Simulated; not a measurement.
Reactions of C2H6F2Si2, SMILES `C=C[SiH2][SiH](F)F`.

Calculated with an electronic-structure code (gas phase, PBE0-D4/def2-TZVP geometries, no zero-point term in ΔE). CBS: MP2 limit from def2 TZ/QZ plus the TZ coupled-cluster correction, frozen cores. This one scheme is used for every species. Functionals use def2-TZVPP. B3LYP here is the variant with VWN-RPA as its local correlation; programs differ in this. For As, Br outer-core shells are correlated without core-valence functions, which leaves a few kJ/mol of doubt a bond. Scalar relativity is left out up to krypton. Each species was taken in one conformer, which may not be the lowest.

| reaction | PBE-D4 (eV) | B3LYP-D4 (eV) | MP2/CBS(def2) (eV) | CCSD(T)/CBS(def2) (eV) |
| --- | --- | --- | --- | --- |
| `C=C[SiH2][SiH](F)F` + `C=C=N` → `C=C=N[SiH](F)F` + `C=C[SiH3]` | -0.71 | -0.91 | -1.04 | -0.93 |
| `C=C[SiH2][SiH](F)F` + CH₄ → `C[SiH2][SiH](F)F` + `C=C` | 0.10 | 0.10 | 0.10 | 0.07 |
| `C=C[SiH2][SiH](F)F` + `N[SiH](Cl)Cl` → `C=C[SiH2]N[SiH](Cl)Cl` + `F[SiH2]F` | -0.53 | -0.74 | -0.89 | -0.79 |
| `C=C[SiH2][SiH](F)F` + `[SiH3]CS` → `C=CSC[SiH3]` + `F[SiH](F)[SiH3]` | 0.22 | 0.27 | 0.29 | 0.32 |
| `C=C[SiH2][SiH](F)F` + HBr → `C=C[SiH2]Br` + `F[SiH2]F` | -0.93 | -1.06 | -1.29 | -1.16 |
| `C=C[SiH2][SiH](F)F` + `[AsH3]` → `C=C[SiH2][AsH2]` + `F[SiH2]F` | -0.34 | -0.40 | -0.58 | -0.48 |
| `C=C[SiH2][SiH](F)F` + H₂ → `F[SiH](F)[SiH3]` + `C=C` | -0.15 | -0.21 | -0.13 | -0.20 |
| `C=C[SiH2][SiH](F)F` → `F[Si]F` + `C=C[SiH3]` | 1.39 | 1.29 | 1.44 | 1.35 |
| `C=C[SiH2][SiH](F)F` → `C=C[Si](F)(F)[SiH3]` | -0.14 | -0.15 | -0.12 | -0.14 |
| `C=C[SiH2][SiH](F)F` + `CO[SiH2]S` → `CO[SiH2]S[SiH](F)F` + `C=C[SiH3]` | -0.76 | -0.86 | -1.00 | -0.90 |

Largest T1 diagnostic: 0.015, for `F[Si]F`.

Wall-clock times of runs on species here (2 to 14 atoms): PBE-D4/def2-TZVPP single point (22 runs), 0.1 to 6 s each on 2 to 4 threads, plus one NVIDIA H100 GPU for 4 of the runs; PBE0-D4/def2-TZVP vibrational analysis (16 runs), 0.15 s to 1.9 min each on 2 to 4 threads, plus one NVIDIA H100 GPU for one of the runs. They ran on various AMD EPYC, Arm Neoverse and Intel Xeon processors (where recorded). Some hosts and some GPUs were shared, and the program was a development build.
